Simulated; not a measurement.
Level of theory: PBE0-D3(BJ)/def2-TZVP. In this run the bonds changed from the drawn structure B1=BC1. No frequencies were computed at this level; a stability line speaks of the orbitals, not of the geometry.

Input:
```yaml
crystal:
  periodic: [false, false, false]
  atoms:
    - { symbol: B, position_ang: [1.136324, 0.103849, 0.682619] }
    - { symbol: B, position_ang: [1.115774, -0.137788, -0.710179] }
    - { symbol: C, position_ang: [-0.32459, 0.004861, 0.003929] }
    - { symbol: H, position_ang: [-0.951923, 0.892118, -0.116292] }
    - { symbol: H, position_ang: [-0.975586, -0.863039, 0.139923] }
basis:
  gaussian: { orbitals: def2-tzvp }
hamiltonian:
  xc: pbe0
  dispersion: d3bj
relax:
  max_steps: 150
```

Output:

```
Functional definition: PBE0
606 factors; their error is unknown
mean field evaluation 1: about -2403.9739 eV, gradient 5.3e1 eV
mean field evaluation 2: about -2396.4220 eV, gradient 6.8e1 eV
mean field evaluation 4: about -2411.2695 eV, gradient 4.1e0 eV
mean field evaluation 8: about -2411.3198 eV, gradient 1.5e-1 eV
mean field evaluation 16: about -2411.3199 eV, gradient 3.3e-4 eV
mean field evaluation 32: about -2411.3207 eV, gradient 2.5e-5 eV
mean field evaluation 64: about -2411.3206 eV, gradient 5.3e-6 eV
mean field -2411.32070301 eV, -88.6144013838 hartree, gradient 1.9e-7 eV, S^2 0.000000; 2 other end points of the search recorded, 0 dependent functions left out
reference -2411.32072915 eV, -88.6144023445 hartree; 9, 9 occupied and 96, 96 virtual orbitals, 606 factors
relax step   1: F+E_penalty+E_count = -2411.38495922 eV  Δ(F+E_penalty+E_count) = +0.000e0 eV  max|allowed force component| = 1.171e0 eV/Å  Δτ_max = 0.0000 Å  (285 SCF iters, accepted)
these checks for a lower state are left out or cut short: starts, cluster_reference, orbital_swaps, neighbouring_geometries, increment
606 factors; their error is unknown
mean field -2411.37426524 eV, -88.6163697594 hartree, gradient 1.5e-5 eV, S^2 0.000000; 1 other end points of the search recorded, 0 dependent functions left out
reference -2411.37429139 eV, -88.6163707205 hartree; 9, 9 occupied and 96, 96 virtual orbitals, 606 factors
relax step   2: F+E_penalty+E_count = -2411.43856711 eV  Δ(F+E_penalty+E_count) = -5.361e-2 eV  max|allowed force component| = 1.051e0 eV/Å  Δτ_max = 0.0339 Å  (87 SCF iters, accepted)
these checks for a lower state are left out or cut short: starts, cluster_reference, orbital_swaps, neighbouring_geometries, increment
606 factors; their error is unknown
mean field evaluation 96: about -2411.4871 eV, gradient 1.4e-3 eV
mean field -2411.48711287 eV, -88.6205168334 hartree, gradient 1.6e-5 eV, S^2 0.000000; 0 other end points of the search recorded, 0 dependent functions left out
reference -2411.48713853 eV, -88.6205177763 hartree; 9, 9 occupied and 96, 96 virtual orbitals, 606 factors
relax step   3: F+E_penalty+E_count = -2411.55160673 eV  Δ(F+E_penalty+E_count) = -1.130e-1 eV  max|allowed force component| = 1.221e0 eV/Å  Δτ_max = 0.1946 Å  (59 SCF iters, accepted)
these checks for a lower state are left out or cut short: starts, cluster_reference, orbital_swaps, neighbouring_geometries, increment
606 factors; their error is unknown
mean field -2411.62010534 eV, -88.6254042164 hartree, gradient 2.4e-5 eV, S^2 0.000000; 0 other end points of the search recorded, 0 dependent functions left out
reference -2411.62013092 eV, -88.6254051565 hartree; 9, 9 occupied and 96, 96 virtual orbitals, 606 factors
relax step   4: F+E_penalty+E_count = -2411.68462090 eV  Δ(F+E_penalty+E_count) = -1.330e-1 eV  max|allowed force component| = 1.548e0 eV/Å  Δτ_max = 0.0451 Å  (58 SCF iters, accepted)
these checks for a lower state are left out or cut short: starts, cluster_reference, orbital_swaps, neighbouring_geometries, increment
606 factors; their error is unknown
mean field -2411.44627919 eV, -88.6190162234 hartree, gradient 1.5e-5 eV, S^2 0.000000; 0 other end points of the search recorded, 0 dependent functions left out
reference -2411.44630478 eV, -88.6190171635 hartree; 9, 9 occupied and 96, 96 virtual orbitals, 606 factors
relax step   5: F+E_penalty+E_count = -2411.51221632 eV  Δ(F+E_penalty+E_count) = +1.724e-1 eV  max|allowed force component| = 1.131e1 eV/Å  Δτ_max = 0.1957 Å  (43 SCF iters, rejected (line search))
these checks for a lower state are left out or cut short: starts, cluster_reference, orbital_swaps, neighbouring_geometries, increment
606 factors; their error is unknown
mean field evaluation 128: about -2411.9355 eV, gradient 5.4e-3 eV
mean field -2411.93549635 eV, -88.6369946223 hartree, gradient 1.7e-5 eV, S^2 0.000000; 0 other end points of the search recorded, 0 dependent functions left out
reference -2411.93552178 eV, -88.6369955566 hartree; 9, 9 occupied and 96, 96 virtual orbitals, 606 factors
relax step   6: F+E_penalty+E_count = -2412.00011365 eV  Δ(F+E_penalty+E_count) = -3.155e-1 eV  max|allowed force component| = 1.750e0 eV/Å  Δτ_max = 0.0952 Å  (47 SCF iters, accepted)
these checks for a lower state are left out or cut short: starts, cluster_reference, orbital_swaps, neighbouring_geometries, increment
606 factors; their error is unknown
mean field -2412.22454877 eV, -88.6476171029 hartree, gradient 1.0e-5 eV, S^2 0.000000; 0 other end points of the search recorded, 0 dependent functions left out
reference -2412.22457440 eV, -88.6476180448 hartree; 9, 9 occupied and 96, 96 virtual orbitals, 606 factors
relax step   7: F+E_penalty+E_count = -2412.29076291 eV  Δ(F+E_penalty+E_count) = -2.906e-1 eV  max|allowed force component| = 1.470e0 eV/Å  Δτ_max = 0.0986 Å  (40 SCF iters, accepted)
these checks for a lower state are left out or cut short: starts, cluster_reference, orbital_swaps, neighbouring_geometries, increment
606 factors; their error is unknown
mean field -2412.34037091 eV, -88.6518734880 hartree, gradient 8.4e-6 eV, S^2 0.000000; 0 other end points of the search recorded, 0 dependent functions left out
reference -2412.34039683 eV, -88.6518744403 hartree; 9, 9 occupied and 96, 96 virtual orbitals, 606 factors
relax step   8: F+E_penalty+E_count = -2412.41470882 eV  Δ(F+E_penalty+E_count) = -1.239e-1 eV  max|allowed force component| = 1.866e0 eV/Å  Δτ_max = 0.1458 Å  (38 SCF iters, accepted)
these checks for a lower state are left out or cut short: starts, cluster_reference, orbital_swaps, neighbouring_geometries, increment
606 factors; their error is unknown
mean field -2412.49669335 eV, -88.6576182316 hartree, gradient 1.2e-5 eV, S^2 0.000000; 0 other end points of the search recorded, 0 dependent functions left out
reference -2412.49671952 eV, -88.6576191934 hartree; 9, 9 occupied and 96, 96 virtual orbitals, 606 factors
relax step   9: F+E_penalty+E_count = -2412.57118808 eV  Δ(F+E_penalty+E_count) = -1.565e-1 eV  max|allowed force component| = 8.036e-1 eV/Å  Δτ_max = 0.1992 Å  (39 SCF iters, accepted)
these checks for a lower state are left out or cut short: starts, cluster_reference, orbital_swaps, neighbouring_geometries, increment
606 factors; their error is unknown
mean field evaluation 160: about -2412.6406 eV, gradient 4.1e-3 eV
mean field -2412.64057835 eV, -88.6629059080 hartree, gradient 1.6e-5 eV, S^2 0.000000; 0 other end points of the search recorded, 0 dependent functions left out
reference -2412.64060486 eV, -88.6629068821 hartree; 9, 9 occupied and 96, 96 virtual orbitals, 606 factors
relax step  10: F+E_penalty+E_count = -2412.71385818 eV  Δ(F+E_penalty+E_count) = -1.427e-1 eV  max|allowed force component| = 7.854e-1 eV/Å  Δτ_max = 0.1985 Å  (38 SCF iters, accepted)
these checks for a lower state are left out or cut short: starts, cluster_reference, orbital_swaps, neighbouring_geometries, increment
606 factors; their error is unknown
mean field -2412.78920144 eV, -88.6683677058 hartree, gradient 1.4e-5 eV, S^2 0.000000; 0 other end points of the search recorded, 0 dependent functions left out
reference -2412.78922804 eV, -88.6683686832 hartree; 9, 9 occupied and 96, 96 virtual orbitals, 606 factors
relax step  11: F+E_penalty+E_count = -2412.86091750 eV  Δ(F+E_penalty+E_count) = -1.471e-1 eV  max|allowed force component| = 7.856e-1 eV/Å  Δτ_max = 0.1955 Å  (38 SCF iters, accepted)
these checks for a lower state are left out or cut short: starts, cluster_reference, orbital_swaps, neighbouring_geometries, increment
606 factors; their error is unknown
mean field -2412.95407370 eV, -88.6744266496 hartree, gradient 1.4e-5 eV, S^2 0.000000; 0 other end points of the search recorded, 0 dependent functions left out
reference -2412.95410038 eV, -88.6744276300 hartree; 9, 9 occupied and 96, 96 virtual orbitals, 606 factors
relax step  12: F+E_penalty+E_count = -2413.02387951 eV  Δ(F+E_penalty+E_count) = -1.630e-1 eV  max|allowed force component| = 4.972e-1 eV/Å  Δτ_max = 0.2000 Å  (37 SCF iters, accepted)
these checks for a lower state are left out or cut short: starts, cluster_reference, orbital_swaps, neighbouring_geometries, increment
606 factors; their error is unknown
mean field -2413.09231197 eV, -88.6795068123 hartree, gradient 1.6e-5 eV, S^2 0.000000; 0 other end points of the search recorded, 0 dependent functions left out
reference -2413.09233823 eV, -88.6795077774 hartree; 9, 9 occupied and 96, 96 virtual orbitals, 606 factors
relax step  13: F+E_penalty+E_count = -2413.16077686 eV  Δ(F+E_penalty+E_count) = -1.369e-1 eV  max|allowed force component| = 2.619e-1 eV/Å  Δτ_max = 0.1975 Å  (38 SCF iters, accepted)
these checks for a lower state are left out or cut short: starts, cluster_reference, orbital_swaps, neighbouring_geometries, increment
606 factors; their error is unknown
mean field evaluation 192: about -2413.1490 eV, gradient 4.4e-3 eV
mean field -2413.14899780 eV, -88.6815899781 hartree, gradient 1.3e-5 eV, S^2 0.000000; 0 other end points of the search recorded, 0 dependent functions left out
reference -2413.14902386 eV, -88.6815909357 hartree; 9, 9 occupied and 96, 96 virtual orbitals, 606 factors
relax step  14: F+E_penalty+E_count = -2413.21646155 eV  Δ(F+E_penalty+E_count) = -5.568e-2 eV  max|allowed force component| = 2.171e-1 eV/Å  Δτ_max = 0.1981 Å  (38 SCF iters, accepted)
these checks for a lower state are left out or cut short: starts, cluster_reference, orbital_swaps, neighbouring_geometries, increment
606 factors; their error is unknown
mean field -2413.15615417 eV, -88.6818529696 hartree, gradient 1.0e-5 eV, S^2 0.000000; 0 other end points of the search recorded, 0 dependent functions left out
reference -2413.15618043 eV, -88.6818539350 hartree; 9, 9 occupied and 96, 96 virtual orbitals, 606 factors
relax step  15: F+E_penalty+E_count = -2413.22365784 eV  Δ(F+E_penalty+E_count) = -7.196e-3 eV  max|allowed force component| = 7.279e-2 eV/Å  Δτ_max = 0.0644 Å  (34 SCF iters, accepted)
these checks for a lower state are left out or cut short: starts, cluster_reference, orbital_swaps, neighbouring_geometries, increment
606 factors; their error is unknown
mean field -2413.15681357 eV, -88.6818772023 hartree, gradient 1.7e-5 eV, S^2 0.000000; 0 other end points of the search recorded, 0 dependent functions left out
reference -2413.15684016 eV, -88.6818781793 hartree; 9, 9 occupied and 96, 96 virtual orbitals, 606 factors
relax step  16: F+E_penalty+E_count = -2413.22428872 eV  Δ(F+E_penalty+E_count) = -6.309e-4 eV  max|allowed force component| = 9.076e-3 eV/Å  Δτ_max = 0.0283 Å  (33 SCF iters, accepted)
these checks for a lower state are left out or cut short: starts, cluster_reference, orbital_swaps, neighbouring_geometries, increment
606 factors; their error is unknown
mean field -2413.15684155 eV, -88.6818782304 hartree, gradient 2.3e-5 eV, S^2 0.000000; 0 other end points of the search recorded, 0 dependent functions left out
reference -2413.15686813 eV, -88.6818792073 hartree; 9, 9 occupied and 96, 96 virtual orbitals, 606 factors
relax step  17: F+E_penalty+E_count = -2413.22430174 eV  Δ(F+E_penalty+E_count) = -1.303e-5 eV  max|allowed force component| = 3.093e-2 eV/Å  Δτ_max = 0.0116 Å  (34 SCF iters, accepted)
these checks for a lower state are left out or cut short: starts, cluster_reference, orbital_swaps, neighbouring_geometries, increment
606 factors; their error is unknown
mean field -2413.15688241 eV, -88.6818797321 hartree, gradient 1.0e-5 eV, S^2 0.000000; 0 other end points of the search recorded, 0 dependent functions left out
reference -2413.15690899 eV, -88.6818807087 hartree; 9, 9 occupied and 96, 96 virtual orbitals, 606 factors
relax step  18: F+E_penalty+E_count = -2413.22435025 eV  Δ(F+E_penalty+E_count) = -4.850e-5 eV  max|allowed force component| = 6.993e-4 eV/Å  Δτ_max = 0.0026 Å  (33 SCF iters, accepted)
606 factors; their error is unknown
mean field evaluation 224: about -2413.1665 eV, gradient 1.2e-4 eV
mean field -2413.15688241 eV, -88.6818797321 hartree, gradient 1.0e-5 eV, S^2 0.000000; 1 other end points of the search recorded, 0 dependent functions left out
reference -2413.15690899 eV, -88.6818807087 hartree; 9, 9 occupied and 96, 96 virtual orbitals, 606 factors
Total energy: -2413.22437682 eV, -88.6843601060 hartree
Atom 0 at     0.686366    -0.013138    -0.214374 Å, force    -0.000483    -0.000184     0.000327 eV/Å
Atom 1 at     2.346202    -0.045506    -0.732685 Å, force    -0.000101     0.000048     0.000012 eV/Å
Atom 2 at    -0.637107     0.012329     0.199006 Å, force     0.000586     0.000525    -0.000699 eV/Å
Atom 3 at    -1.250921     0.908601     0.148920 Å, force     0.000053    -0.000134     0.000147 eV/Å
Atom 4 at    -1.144540    -0.862285     0.599133 Å, force    -0.000054    -0.000255     0.000214 eV/Å
Dipole moment:    -0.528956     0.010396     0.165131 e Å
```

Cost: about 30 core-seconds (a rough figure).
